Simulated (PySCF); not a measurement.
**NMR data sheet: C$_{7}$H$_{10}$B$_{2}$**

```yaml
Formula: C7H10B2
SMILES: BCBc1ccccc1
InChI: InChI=1S/C7H10B2/c8-6-9-7-4-2-1-3-5-7/h1-5,9H,6,8H2
Point_group_of_the_computed_structure: C1
Carbon_signals: 5
Proton_signals: 6
```

Structure with atom numbers: `[BH2:1][CH2:2][BH:3][c:4]1[cH:5][cH:6][cH:7][cH:8][cH:9]1`. Hydrogens are named by the atom that carries them.

Gas phase, rapidly exchanging positions averaged, one conformer, relativity neglected. GIAO CAM-B3LYP/pcSseg-1 shieldings; structure optimised with PBE0-D3(BJ)/def2-SVP; PySCF 2.14.0 with density-fitted response routines.

δ = σ(ref) − σ, references computed at the same level: TMS for $^{1}$H, $^{13}$C; $^{11}$B vs BF3·OEt2.

| carbon | δC, type | δH (multiplicity) | HMBC from (2–3 bonds) | span of the C tensor (ppm) |
| --- | --- | --- | --- | --- |
| C2 | 54.5, CH2 | 3.93 (m) | H(B1), H(B3) | 157 |
| C4 | 151.2, C | – | H(C5)/H(C9), H(C6)/H(C8), H(B3), H(C2) | 253 |
| C5/C9 | 150.1, CH | 8.19 (d) | H(C5)/H(C9), H(C7), H(C6)/H(C8), H(B3) | 248 |
| C6/C8 | 136.4, CH | 7.57 (m) | H(C5)/H(C9), H(C7), H(C6)/H(C8) | 244 |
| C7 | 144.8, CH | 7.66 (m) | H(C5)/H(C9), H(C6)/H(C8) | 254 |

Other nuclei:
```
atoms   nucleus                        environment  δ (ppm)  σ (ppm)
H(B1)   $^{1}$H    hydrogen on a boron bonded to C     7.73    23.59
H(B3)   $^{1}$H  hydrogen on a boron bonded to 2 C     7.31    24.02
   B1  $^{11}$B             boron bonded to C, 2 H     90.0      9.3
   B3  $^{11}$B             boron bonded to 2 C, H     78.0     21.3
```

δC 151.2: substituted aromatic carbon. δC 150.1, 144.8, 136.4: aromatic CH. δC 54.5: sp3 CH2 bonded to 2 B. δH 8.19, 7.66, 7.57: hydrogen on an aromatic CH; ring-current deshielding. δH 3.93: hydrogen on an sp3 CH2 bonded to 2 B.

Hydrogens on boron are broadened and split by $^{11}$B (spin 3/2, 80 %) and 10B (spin 3). A carbon bonded to boron is broadened by the quadrupolar boron nucleus and is often missing from a measured spectrum. Shifts are as computed, not scaled to solution data. Of 1309 compounds with measured shifts, 239 miss one by over three times the rms of a fit or turn the order of signals round; such compounds aren't used in these exercises. Multiplicities follow the n + 1 count of equivalent neighbours, as no J values were calculated; m marks all less simple cases, F and P coupling included.

Timing: the CAM-B3LYP/pcSseg-1 NMR shielding run behind this (19 atoms in its input) took 41 s (wall time) on one thread of Arm Neoverse V2, with a peak memory of 1.1 GiB. The host was shared, so the time is rough.
